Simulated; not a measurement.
Results of a calculation; reference values are marked as such.
All-electron atom: the lutetium ion Lu+ in [Xe] 4f14 6s2.

Level of theory: non-relativistic Kohn-Sham, exchange-only LDA, spin-polarised, spherical densities, point nucleus; relativity is left out, which matters for an element this heavy (a radial shooting solver on a logarithmic mesh with Libxc functionals).

Energy parts (Ry):
| part | energy |
|---|---|
| total | -27681.5503 |
| kinetic | 27681.5503 |
| electron-nucleus | -65916.0489 |
| Hartree | 11095.6908 |
| exchange | -542.7425 |

Orbitals (lengths in bohr, moments of r in powers of bohr; <r^-3> diverges for s and p1/2; r(max) is where P^2 peaks; r(90%) holds 90 % of the orbital's charge):
orbital	occ.	eigenvalue (Ry)	<r^-3>	r(90%)	r(max)	<r^4>
1s	2	-4294.249	-	0.0380	0.01417	9.366e-07
2s	2	-699.3101	-	0.139	0.07730	0.0001542
2p	6	-669.1863	12440	0.124	0.06003	0.00009728
3s	2	-157.4768	-	0.337	0.2132	0.005482
3p	6	-143.6282	2625	0.329	0.2011	0.004921
3d	10	-117.7349	459.4	0.300	0.1589	0.003397
4s	2	-30.73093	-	0.744	0.4820	0.1333
4p	6	-25.06644	587.6	0.767	0.4839	0.1495
4d	10	-14.79290	87.70	0.827	0.4831	0.2016
4f	14	-1.70619	14.73	1.18	0.4600	1.076
5s	2	-4.31989	-	1.84	1.135	5.031
5p	6	-2.79098	74.60	2.11	1.238	8.630
6s	2	-0.70168	-	5.10	3.091	290.5

The highest occupied level is 6s at -9.547 eV. Summed over all electrons, <r^2> = 61.30 bohr^2, which gives a Langevin (diamagnetic) susceptibility term of -48.5 x 10^-6 cm^3/mol.

Timing: the calculation behind this took 0.41 s (wall time) on one thread (processor not recorded).
